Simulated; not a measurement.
Q: The mean radii <r> (bohr) of the occupied orbitals of an atom or ion are listed with their occupations. Method: Dirac Kohn-Sham, PBE, spin-unpolarised, spherical densities, finite nucleus; Fermi nuclear charge, rms radius of each element as measured or else 0.836 A^(1/3) + 0.57 fm; computed with a radial shooting solver on a logarithmic mesh with Libxc functionals.

| orbital | occ. | <r> |
|---|---|---|
| 1s1/2 | 2 | 0.01181 |
| 2s1/2 | 2 | 0.04866 |
| 2p1/2 | 2 | 0.03877 |
| 2p3/2 | 4 | 0.05031 |
| 3s1/2 | 2 | 0.1274 |
| 3p1/2 | 2 | 0.1188 |
| 3p3/2 | 4 | 0.1394 |
| 3d3/2 | 4 | 0.1196 |
| 3d5/2 | 6 | 0.1255 |
| 4s1/2 | 2 | 0.2746 |
| 4p1/2 | 2 | 0.2712 |
| 4p3/2 | 4 | 0.3103 |
| 4d3/2 | 4 | 0.3037 |
| 4d5/2 | 6 | 0.3148 |
| 4f5/2 | 6 | 0.2971 |
| 4f7/2 | 8 | 0.3024 |
| 5s1/2 | 2 | 0.5570 |
| 5p1/2 | 2 | 0.5729 |
| 5p3/2 | 4 | 0.6552 |
| 5d3/2 | 4 | 0.7153 |
| 5d5/2 | 6 | 0.7435 |
| 6s1/2 | 1 | 1.235 |
| 6p1/2 | 2 | 1.375 |
| 6p3/2 | 4 | 1.656 |
| 5f5/2 | 6 | 1.069 |
| 5f7/2 | 8 | 1.112 |

Name the element and its charge. Open shells, if any, are shared by 2j + 1.

A: Z = 101, mendelevium, charge +2: Md2+ in [Xe] 4f14 5d10 5f14 6s1 6p6. The 1s radius gives Z: for a bare nucleus <r> = (2 gamma + 1)/(2Z) with gamma = sqrt(1 - (Z/c)^2), 0.01164 bohr for Z = 101, and screening makes it slightly larger (0.01181 here). The occupations add up to 99, and the charge is Z minus that.

The run behind this took 0.22 s of wall time on one thread (processor not recorded).
